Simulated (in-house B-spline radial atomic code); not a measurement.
A calculation on Si⁵⁺: its settings, and results tabulated from the run. Computed with an all-electron radial atomic-structure program (B-spline basis): non-relativistic TPSSh, spin-polarised, spherical fractional occupations, point nucleus.

Command:
```bash
python run_scf.py task.json out
```
Settings:
```
Z                14
configuration    [He] 2s2 2p5
hamiltonian      nr
method           tpssh
spin_polarised   True
```

Output (hartree, bohr):
```
 radial grid: 40 intervals, B-splines of order 8, outer radius 7.0175 bohr

 iter        energy (Eh)    residual
    1        -279.397505    2.02e-02
    2        -279.398587    5.75e-04
    3        -279.398587    3.03e-04
    4        -279.398587    1.59e-04
    5        -279.398587    7.53e-06
    6        -279.398587    1.05e-06
    7        -279.398587    2.18e-07
    8        -279.398587    3.60e-09

 total energy                      -279.39859
 kinetic                             279.0875
 electron-nucleus                   -634.6404
 Hartree                              94.4148
 exact exchange                       -1.7419
 exchange-correlation                -16.5185

 orbital      occ     eigenvalue          <r>       <r^2>       <1/r>     <1/r^3>       r_max
 1s up      1.000       -69.9493     0.111473    0.016712      13.581           -     0.07299
 1s down    1.000       -69.8762     0.111367    0.016676     13.5897           -     0.07297
 2s up      1.000        -8.6650     0.546884     0.35451     2.67178           -      0.4459
 2s down    1.000        -8.5152     0.549943    0.358696     2.65358           -      0.4474
 2p up      3.000        -7.0738     0.505295    0.316989     2.57497     52.7771      0.3757
 2p down    2.000        -6.8753     0.510279    0.323823     2.55525     51.9585       0.378
```


Caution: exact exchange at fractional occupations of open shells leaves self-interaction of up to several eV.

Time and hardware: the run behind this took 0.06 s (wall time) on one thread (processor not recorded).
